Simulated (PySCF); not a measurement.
**Working out the ionisation energy of Th**

Th [Rn] 6d2 7s2 (3F) → Th⁺ [Rn] 6d1 7s2 (2D). Calculation: PySCF 2.14, in cc-pVDZ-X2C (9s8p6d4f1g, 100 functions); the spin-free X2C one-electron Hamiltonian (Gaussian nucleus). Frozen: [Kr] 4d10 4f14. Energies in hartree (1 hartree = 27.21139 eV):

| part | Th (lower) | Th⁺ (upper) |
| --- | --- | --- |
| UHF | -26444.860178 | -26444.643574 |
| CCSD correlation | -0.596148 | -0.587881 |
| (T) | -0.020365 | -0.017639 |

Problem. What does Hartree-Fock give?

Solution. (-26444.643574) − (-26444.860178) = 0.216604 hartree = 5.894 eV.

Problem. What do CCSD and CCSD(T) give?

Solution. The CCSD correlation energies differ by 0.008267 hartree = 0.225 eV and the triples by 0.002726 hartree = 0.074 eV, so CCSD gives 6.119 eV and CCSD(T) 6.193 eV.

A first-order spin-orbit estimate adds 0.045 eV to CCSD(T) (valence and next inner shell), giving 6.238 eV against 6.307 eV (measured; NIST Atomic Spectra Database, ionization energies).

A double-zeta basis recovers only part of the correlation energy.

The coupled-cluster amplitudes are large, so a single reference is strained.

What remains against the reference includes basis incompleteness, the frozen core and higher excitations.
